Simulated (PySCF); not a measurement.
Constitutional and geometric isomers with formula C3H6S. Gas-phase values, no solvent. One relaxed conformer stands for each flexible species; it need not be the lowest. Strings in code marks are SMILES.

These are PBE0-D3(BJ)/def2-TZVP run with PySCF values and carry that method's errors. Delta-SCF ions had no search for a lower state. 

```
species                                               vertical ionisation energy (Delta-SCF) (eV)  HOMO–LUMO gap (eV)
----------------------------------------------------  -------------------------------------------  ------------------
`SC1CC1` (H–S–C–C torsion 37°)                                                               8.71                 [?]
`C=CCS` (C–C–C–S torsion -119°, C–C–S–H torsion 57°)                                         9.02                6.74
`CC(C)=S`                                                                                    8.44                4.41
`C/C=C/S` (C–C–S–H torsion 0°)                                                               8.30                6.50
`C/C=C\S` (C–C–S–H torsion 0°)                                                               8.40                 [?]
`CCC=S` (C–C–C–S torsion 120°)                                                                [?]                4.33
`SC(C)=C` (C–C–S–H torsion 0°)                                                               8.53                6.63
`C1CCS1`                                                                                      [?]                6.44
```

Task: Some entries are withheld; supply them.

Result: 
- `SC1CC1` (H–S–C–C torsion 37°), HOMO–LUMO gap (eV): 6.96
- `C/C=C\S` (C–C–S–H torsion 0°), HOMO–LUMO gap (eV): 6.53
- `CCC=S` (C–C–C–S torsion 120°), vertical ionisation energy (Delta-SCF) (eV): 8.65
- `C1CCS1`, vertical ionisation energy (Delta-SCF) (eV): 8.51
